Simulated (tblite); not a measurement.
Compound: C5H5ClP2.
Bonds: C1–C2, C2–C3 (aromatic), C3–P4 (aromatic), P4–C5 (aromatic), C5–Cl6, C5–P7 (aromatic), P7–C8 (aromatic), C2–C8 (aromatic). Hydrogens: H9, H10, H11 on C1; H12 on C3; H13 on C8.

The geometry is computed with GFN2-xTB (gas phase).

Give the optimised bond lengths and angles.

```csv
bond,length (Å)
C1–C2,1.504
"C2–C3, C2–C8",1.386
"C3–P4, P7–C8",1.732
"P4–C5, C5–P7",1.739
C5–Cl6,1.746
"C1–H9, C1–H10, C1–H11",1.088
"C3–H12, C8–H13",1.085
```

Bonds in one row agree within 0.01 Å and their mean is given. A selection of angles:
```csv
angle,degrees
C2–C1–H9,110.8
C2–C1–H10,109.6
H9–C1–H10,107.9
H9–C1–H11,108.9
C1–C2–C3,118.3
C3–C2–C8,124.3
C2–C3–P4,130.0
C2–C3–H12,116.7
P4–C3–H12,113.3
C3–P4–C5,101.7
P4–C5–Cl6,113.9
P4–C5–P7,132.3
C2–C8–H13,116.5
```

Of the pairs four or more bonds apart, H11···H12 is among the closest relative to their van der Waals radii: 2.28 Å, 95 % of the sum of Bondi's values. The 8 heavy atoms lie in one plane (0.004 Å rms). The 6-membered ring C2–C3–P4–C5–P7–C8 has internal angles of 101.7° to 132.3°; it is planar, 0.00 Å rms from its mean plane, widest ring torsion 1°. The C–C distances run from 1.385 Å (C2–C3, aromatic) to 1.504 Å (C1–C2, drawn single), a spread of 0.119 Å. P4 (phosphorus bonded to 2 C) is bent (angle 101.7°).

Point group: near Cs, missed by 0.32 Å at most; the miss may be what the optimiser left on a soft mode. GFN2-xTB frequencies show an imaginary mode (31i cm⁻¹), so the point is no minimum at that level.
